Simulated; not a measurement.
Input for Al2(mu-OMe)2(H)4 (C2H10Al2O2), SMILES C[O][AlH2].[O]([AlH2])C (of the two monomers; the molecule is their bridged dimer), neutral, multiplicity 1, B3LYP-D3(BJ)/def2-SVP.

Input:
```yaml
crystal:
  periodic: [false, false, false]
  atoms:
    - {symbol: Al, position_ang: [1.35471379, -0.24397256, -0.03804222]}
    - {symbol: Al, position_ang: [-1.35242081, 0.24373489, 0.03601579]}
    - {symbol: O, position_ang: [0.21576836, 1.19738959, 0.04829871]}
    - {symbol: C, position_ang: [0.48153232, 2.58168628, 0.20125457]}
    - {symbol: H, position_ang: [1.42061419, 2.71526573, 0.74177042]}
    - {symbol: H, position_ang: [0.56198227, 3.06040773, -0.77589221]}
    - {symbol: H, position_ang: [-0.32946290, 3.04989910, 0.76232879]}
    - {symbol: H, position_ang: [2.09905159, -0.38157832, 1.30708013]}
    - {symbol: H, position_ang: [2.02867828, -0.34773515, -1.42265330]}
    - {symbol: O, position_ang: [-0.21343355, -1.19783510, -0.04833464]}
    - {symbol: C, position_ang: [-0.48642086, -2.58103697, -0.19787652]}
    - {symbol: H, position_ang: [-1.47466735, -2.71042064, -0.64357273]}
    - {symbol: H, position_ang: [0.26538508, -3.03555492, -0.84545462]}
    - {symbol: H, position_ang: [-0.46551940, -3.07675383, 0.77372181]}
    - {symbol: H, position_ang: [-2.02982734, 0.34769983, 1.41890013]}
    - {symbol: H, position_ang: [-2.09539056, 0.38152846, -1.30986548]}
basis:
  gaussian:
    orbitals: def2-SVP
hamiltonian:
  xc: b3lyp
  dispersion: d3bj
relax: {f_tol: 0.002, max_steps: 200}
```

It prints:

```
[...]
the calculation of the forces begins
reference -19521.19067256 eV, -717.3905252782 hartree; 32, 32 occupied and 110, 110 virtual orbitals, 1486 factors
relax step   4: F+E_penalty+E_count = -19521.81319603 eV  Δ(F+E_penalty+E_count) = -1.115e-3 eV  max|allowed force component| = 8.654e-2 eV/Å  Δτ_max = 0.0296 Å  (26 SCF iters, accepted)
these checks for a lower state are left out or cut short: starts, cluster_reference, orbital_swaps, neighbouring_geometries, increment
integrals: 0.13 GiB planned
1486 factors; integrals over basis functions are off by at most 3.6e-4 eV
mean field: 0.88 GiB planned
mean field -19521.19174750 eV, -717.3905647816 hartree, gradient 7.4e-6 eV, S^2 0.000000; 0 other end points of the search recorded, 0 dependent functions left out
the calculation of the forces begins
reference -19521.19207476 eV, -717.3905768081 hartree; 32, 32 occupied and 110, 110 virtual orbitals, 1486 factors
relax step   5: F+E_penalty+E_count = -19521.81554647 eV  Δ(F+E_penalty+E_count) = -2.350e-3 eV  max|allowed force component| = 3.411e-2 eV/Å  Δτ_max = 0.0629 Å  (26 SCF iters, accepted)
these checks for a lower state are left out or cut short: starts, cluster_reference, orbital_swaps, neighbouring_geometries, increment
integrals: 0.13 GiB planned
1486 factors; integrals over basis functions are off by at most 3.8e-4 eV
mean field: 0.88 GiB planned
mean field -19521.18070638 eV, -717.3901590279 hartree, gradient 9.5e-6 eV, S^2 0.000000; 0 other end points of the search recorded, 0 dependent functions left out
the calculation of the forces begins
reference -19521.18102922 eV, -717.3901708923 hartree; 32, 32 occupied and 110, 110 virtual orbitals, 1486 factors
relax step   6: F+E_penalty+E_count = -19521.80752445 eV  Δ(F+E_penalty+E_count) = +8.022e-3 eV  max|allowed force component| = 1.885e-1 eV/Å  Δτ_max = 0.1959 Å  (27 SCF iters, rejected (line search))
these checks for a lower state are left out or cut short: starts, cluster_reference, orbital_swaps, neighbouring_geometries, increment
integrals: 0.13 GiB planned
1486 factors; integrals over basis functions are off by at most 3.6e-4 eV
mean field: 0.88 GiB planned
mean field -19521.19197815 eV, -717.3905732577 hartree, gradient 8.9e-5 eV, S^2 0.000000; 0 other end points of the search recorded, 0 dependent functions left out
the calculation of the forces begins
reference -19521.19230478 eV, -717.3905852612 hartree; 32, 32 occupied and 110, 110 virtual orbitals, 1486 factors
relax step   7: F+E_penalty+E_count = -19521.81632594 eV  Δ(F+E_penalty+E_count) = -7.795e-4 eV  max|allowed force component| = 7.091e-2 eV/Å  Δτ_max = 0.0423 Å  (24 SCF iters, accepted)
these checks for a lower state are left out or cut short: starts, cluster_reference, orbital_swaps, neighbouring_geometries, increment
integrals: 0.13 GiB planned
1486 factors; integrals over basis functions are off by at most 3.7e-4 eV
mean field: 0.88 GiB planned
mean field -19521.19051783 eV, -717.3905195921 hartree, gradient 1.2e-5 eV, S^2 0.000000; 0 other end points of the search recorded, 0 dependent functions left out
the calculation of the forces begins
reference -19521.19084160 eV, -717.3905314903 hartree; 32, 32 occupied and 110, 110 virtual orbitals, 1486 factors
relax step   8: F+E_penalty+E_count = -19521.81763788 eV  Δ(F+E_penalty+E_count) = -1.312e-3 eV  max|allowed force component| = 4.714e-2 eV/Å  Δτ_max = 0.0975 Å  (25 SCF iters, accepted)
these checks for a lower state are left out or cut short: starts, cluster_reference, orbital_swaps, neighbouring_geometries, increment
integrals: 0.13 GiB planned
1486 factors; integrals over basis functions are off by at most 3.6e-4 eV
mean field: 0.88 GiB planned
mean field evaluation 64: about -19521.1915 eV, gradient 2.3e-5 eV
mean field -19521.19151424 eV, -717.3905562094 hartree, gradient 8.8e-5 eV, S^2 0.000000; 0 other end points of the search recorded, 0 dependent functions left out
the calculation of the forces begins
reference -19521.19183859 eV, -717.3905681290 hartree; 32, 32 occupied and 110, 110 virtual orbitals, 1486 factors
relax step   9: F+E_penalty+E_count = -19521.81812534 eV  Δ(F+E_penalty+E_count) = -4.875e-4 eV  max|allowed force component| = 2.486e-2 eV/Å  Δτ_max = 0.0285 Å  (24 SCF iters, accepted)
these checks for a lower state are left out or cut short: starts, cluster_reference, orbital_swaps, neighbouring_geometries, increment
integrals: 0.13 GiB planned
1486 factors; integrals over basis functions are off by at most 3.6e-4 eV
mean field: 0.88 GiB planned
mean field -19521.19124531 eV, -717.3905463265 hartree, gradient 2.4e-5 eV, S^2 0.000000; 0 other end points of the search recorded, 0 dependent functions left out
the calculation of the forces begins
reference -19521.19156940 eV, -717.3905582367 hartree; 32, 32 occupied and 110, 110 virtual orbitals, 1486 factors
relax step  10: F+E_penalty+E_count = -19521.81832709 eV  Δ(F+E_penalty+E_count) = -2.018e-4 eV  max|allowed force component| = 2.640e-3 eV/Å  Δτ_max = 0.0086 Å  (22 SCF iters, accepted)
these checks for a lower state are left out or cut short: starts, cluster_reference, orbital_swaps, neighbouring_geometries, increment
integrals: 0.13 GiB planned
1486 factors; integrals over basis functions are off by at most 3.6e-4 eV
mean field: 0.88 GiB planned
mean field -19521.19115842 eV, -717.3905431333 hartree, gradient 1.5e-5 eV, S^2 0.000000; 0 other end points of the search recorded, 0 dependent functions left out
the calculation of the forces begins
reference -19521.19148242 eV, -717.3905550400 hartree; 32, 32 occupied and 110, 110 virtual orbitals, 1486 factors
relax step  11: F+E_penalty+E_count = -19521.81833973 eV  Δ(F+E_penalty+E_count) = -1.264e-5 eV  max|allowed force component| = 4.180e-4 eV/Å  Δτ_max = 0.0050 Å  (21 SCF iters, accepted)
these checks for a lower state are left out or cut short: starts, cluster_reference, orbital_swaps, neighbouring_geometries, increment
integrals: 0.13 GiB planned
1486 factors; integrals over basis functions are off by at most 3.6e-4 eV
mean field: 0.88 GiB planned
mean field -19521.19097548 eV, -717.3905364106 hartree, gradient 2.0e-5 eV, S^2 0.000000; 0 other end points of the search recorded, 0 dependent functions left out
the calculation of the forces begins
reference -19521.19129925 eV, -717.3905483087 hartree; 32, 32 occupied and 110, 110 virtual orbitals, 1486 factors
relax step  12: F+E_penalty+E_count = -19521.81835310 eV  Δ(F+E_penalty+E_count) = -1.337e-5 eV  max|allowed force component| = 2.890e-3 eV/Å  Δτ_max = 0.0127 Å  (22 SCF iters, accepted)
these checks for a lower state are left out or cut short: starts, cluster_reference, orbital_swaps, neighbouring_geometries, increment
integrals: 0.13 GiB planned
1486 factors; integrals over basis functions are off by at most 3.6e-4 eV
mean field: 0.88 GiB planned
mean field -19521.19098470 eV, -717.3905367494 hartree, gradient 1.3e-5 eV, S^2 0.000000; 0 other end points of the search recorded, 0 dependent functions left out
the calculation of the forces begins
reference -19521.19130844 eV, -717.3905486465 hartree; 32, 32 occupied and 110, 110 virtual orbitals, 1486 factors
relax step  13: F+E_penalty+E_count = -19521.81835825 eV  Δ(F+E_penalty+E_count) = -5.147e-6 eV  max|allowed force component| = 2.405e-3 eV/Å  Δτ_max = 0.0065 Å  (20 SCF iters, accepted)
these checks for a lower state are left out or cut short: starts, cluster_reference, orbital_swaps, neighbouring_geometries, increment
integrals: 0.13 GiB planned
1486 factors; integrals over basis functions are off by at most 3.6e-4 eV
mean field: 0.88 GiB planned
mean field -19521.19102252 eV, -717.3905381390 hartree, gradient 2.0e-5 eV, S^2 0.000000; 0 other end points of the search recorded, 0 dependent functions left out
the calculation of the forces begins
reference -19521.19134623 eV, -717.3905500350 hartree; 32, 32 occupied and 110, 110 virtual orbitals, 1486 factors
relax step  14: F+E_penalty+E_count = -19521.81836578 eV  Δ(F+E_penalty+E_count) = -7.529e-6 eV  max|allowed force component| = 4.907e-3 eV/Å  Δτ_max = 0.0155 Å  (20 SCF iters, accepted)
these checks for a lower state are left out or cut short: starts, cluster_reference, orbital_swaps, neighbouring_geometries, increment
integrals: 0.13 GiB planned
1486 factors; integrals over basis functions are off by at most 3.6e-4 eV
mean field: 0.88 GiB planned
mean field evaluation 96: about -19521.1654 eV, gradient 1.5e-1 eV
mean field -19521.19107603 eV, -717.3905401054 hartree, gradient 4.6e-5 eV, S^2 0.000000; 0 other end points of the search recorded, 0 dependent functions left out
the calculation of the forces begins
reference -19521.19139977 eV, -717.3905520028 hartree; 32, 32 occupied and 110, 110 virtual orbitals, 1486 factors
relax step  15: F+E_penalty+E_count = -19521.81836824 eV  Δ(F+E_penalty+E_count) = -2.462e-6 eV  max|allowed force component| = 3.291e-3 eV/Å  Δτ_max = 0.0028 Å  (18 SCF iters, accepted)
these checks for a lower state are left out or cut short: starts, cluster_reference, orbital_swaps, neighbouring_geometries, increment
integrals: 0.13 GiB planned
1486 factors; integrals over basis functions are off by at most 3.6e-4 eV
mean field: 0.88 GiB planned
mean field -19521.19109849 eV, -717.3905409308 hartree, gradient 2.5e-5 eV, S^2 0.000000; 0 other end points of the search recorded, 0 dependent functions left out
the calculation of the forces begins
reference -19521.19142226 eV, -717.3905528294 hartree; 32, 32 occupied and 110, 110 virtual orbitals, 1486 factors
relax step  16: F+E_penalty+E_count = -19521.81836960 eV  Δ(F+E_penalty+E_count) = -1.358e-6 eV  max|allowed force component| = 1.109e-3 eV/Å  Δτ_max = 0.0015 Å  (18 SCF iters, accepted)
integrals: 0.13 GiB planned
1486 factors; integrals over basis functions are off by at most 3.6e-4 eV
mean field: 0.88 GiB planned
mean field -19521.19109849 eV, -717.3905409308 hartree, gradient 2.5e-5 eV, S^2 0.000000; 1 other end points of the search recorded, 0 dependent functions left out
the calculation of the forces begins
reference -19521.19142226 eV, -717.3905528294 hartree; 32, 32 occupied and 110, 110 virtual orbitals, 1486 factors
Total energy: -19521.81869337 eV, -717.4136046175 hartree
Atom 0 at     1.400403    -0.256558    -0.046913 Å, force    -0.000883     0.000193     0.001059 eV/Å
Atom 1 at    -1.402965     0.256946     0.047680 Å, force     0.000833    -0.000436     0.000795 eV/Å
Atom 2 at     0.213858     1.188303    -0.073829 Å, force    -0.000116     0.000943    -0.000511 eV/Å
Atom 3 at     0.474065     2.555184     0.217240 Å, force     0.000065     0.000006    -0.000244 eV/Å
Atom 4 at     1.416869     2.650558     0.779172 Å, force    -0.000026    -0.000099    -0.000002 eV/Å
Atom 5 at     0.551557     3.137260    -0.714979 Å, force     0.000012     0.000132    -0.000006 eV/Å
Atom 6 at    -0.337404     2.972706     0.834420 Å, force    -0.000003    -0.000082     0.000073 eV/Å
Atom 7 at     2.245221    -0.204262     1.294977 Å, force     0.000299    -0.000164    -0.000113 eV/Å
Atom 8 at     2.082833    -0.588496    -1.440185 Å, force    -0.000228    -0.000098    -0.000074 eV/Å
Atom 9 at    -0.216428    -1.187967     0.074808 Å, force     0.000552    -0.000236    -0.000747 eV/Å
Atom 10 at    -0.476380    -2.554892    -0.216211 Å, force    -0.000422    -0.001109    -0.000195 eV/Å
Atom 11 at    -1.421139    -2.650790    -0.774794 Å, force     0.000739     0.000100     0.000379 eV/Å
Atom 12 at     0.333258    -2.971261    -0.836629 Å, force    -0.000637     0.000249     0.000410 eV/Å
Atom 13 at    -0.550007    -3.137692     0.715903 Å, force     0.000035     0.000540    -0.000646 eV/Å
Atom 14 at    -2.085138     0.588889     1.441081 Å, force    -0.000330     0.000083    -0.000130 eV/Å
Atom 15 at    -2.248019     0.204795    -1.294062 Å, force     0.000111    -0.000023    -0.000047 eV/Å
Dipole moment:     0.000042    -0.000009    -0.000174 e Å
```

Self-consistency was reached.

Cost: very roughly 110 core-seconds.
